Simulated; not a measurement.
The numbers below are computed, except where a source is named.
Numerical settings for the radium ion Ra2+, [Rn]. Code: a radial shooting solver on a logarithmic mesh with Libxc functionals. Model: Dirac Kohn-Sham, PBE, spin-unpolarised, spherical densities, finite nucleus; Fermi nuclear charge, rms radius 5.7211 fm. The defaults (mesh step 0.008 in ln r, mesh end at 40 bohr or more with all orbitals vanishing there, Anderson mixing 0.5 over 9 steps, residual threshold near 1e-9 with the energy settled to 1e-9 hartree or 1e-11 of itself, here a cap of 87 iterations) give E = -25038.150 hartree and 6p3/2 at -27.097 eV in 15 iterations. Run on one thread of a shared host, so times are rough (Arm Neoverse V2): 0.16 s of CPU time, 0.16 s wall, 15 iterations on 2299 mesh points. Changes against that run (0 stands for a change within the tolerance of the run):

| setting | iterations | converged | E (mhartree) | e(6p3/2) (meV) | CPU (s) |
|---|---|---|---|---|---|
| mesh step in ln r 0.005 | 15 | yes | 0 | 0 | 0.25 |
| mesh step in ln r 0.05 | 15 | yes | +0.34 | -0.0183 | 0.04 |
| mesh step in ln r 0.003 | 15 | yes | 0 | 0 | 0.4 |
| mesh end (bohr) 5 | 15 | yes | +21 | +436 | 0.15 |
| mesh end (bohr) 3 | 14 | yes | +1.67e+03 | +1.41e+04 | 0.14 |
| residual threshold 0.1 | 9 | yes | 0 | -1.18 | 0.12 |
| residual threshold 0.01 | 9 | yes | 0 | -1.18 | 0.12 |
| mixing 1 | 12 | yes | 0 | 0 | 0.14 |
| linear mixing, mixing 0.2 | 87 | no | 0 | 0 | 0.66 |
| linear mixing, mixing 1 | 87 | no | +3.63e+05 | -6.17e+05 | 2.8 |
| mixing history 3 | 16 | yes | 0 | 0 | 0.16 |
| iteration cap 3 | 3 | no | +43.5 | -686 | 0.05 |

Settings that end as converged yet miss the energy by more than 1 mhartree: mesh end (bohr) 5 (+0.021 hartree); mesh end (bohr) 3 (+1.67 hartree). A mesh that ends early acts as a hard wall.
